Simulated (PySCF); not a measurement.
Astatine: a sound run and one with changed settings

Sound run: At [Xe] 4f14 5d10 6s2 6p5, At⁺ [Xe] 4f14 5d10 6s2 6p4. Calculation: PySCF 2.14, in def2-TZVP with the def2 core potential (60 electrons); scalar relativity through the core potential. The sound run starts from symmetry-adapted Hartree-Fock orbitals and uses a fine grid where one is needed.

Changed run: initial guess minao, at most 3 SCF cycles. This setting is unsound on purpose.

```json
{"species": "At", "method": "UHF", "sound run (hartree)": "-261.36036", "changed run (hartree)": "-261.35972", "converged": "no"}
{"species": "At", "method": "M06-L", "sound run (hartree)": "-262.59078", "changed run (hartree)": "-262.58637", "converged": "no"}
{"species": "At", "method": "r2SCAN", "sound run (hartree)": "-262.58813", "changed run (hartree)": "-262.58657", "converged": "no"}
{"species": "At⁺", "method": "UHF", "sound run (hartree)": "-261.03046", "changed run (hartree)": "-261.02992", "converged": "no"}
{"species": "At⁺", "method": "M06-L", "sound run (hartree)": "-262.23059", "changed run (hartree)": "-262.23021", "converged": "no"}
{"species": "At⁺", "method": "r2SCAN", "sound run (hartree)": "-262.22348", "changed run (hartree)": "-262.22322", "converged": "no"}
```

The SCF was stopped early; the energies are upper bounds that still move, and correlated levels were skipped or rest on poor orbitals.

Timing: 16 of the runs behind this (PySCF; 6 unconverged or failed) lasted 0.04 to 2.1 s of wall time each (median 1.3 s), on one thread of Arm Neoverse V1. The hosts were shared with other jobs, which can slow a run. Work shared with other runs, such as the integrals, isn't counted.
